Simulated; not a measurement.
Lu, charge -1, singlet (a state made from the parent by changing its charge) (core potentials on Lu) (a gas-phase anion, which may not be bound at this level).

The input:
Input:
```yaml
crystal:
  periodic: [false, false, false]
  atoms:
    - {symbol: Lu, position_ang: [0.00000000, 0.00000000, 0.00000000]}
basis:
  gaussian:
    orbitals: def2-SV_P_.json
hamiltonian:
  xc: r2scan
total_charge: -1
```
The basis file holds def2-SV(P) in the JSON format of the Basis Set Exchange.

Task: What does this run give for the total energy, number of basis functions?

Result: 
* **total energy**: -1235.4482 Eh
* **number of basis functions**: 72

A gas-phase anion may not be bound at this level; its values then depend on the basis.
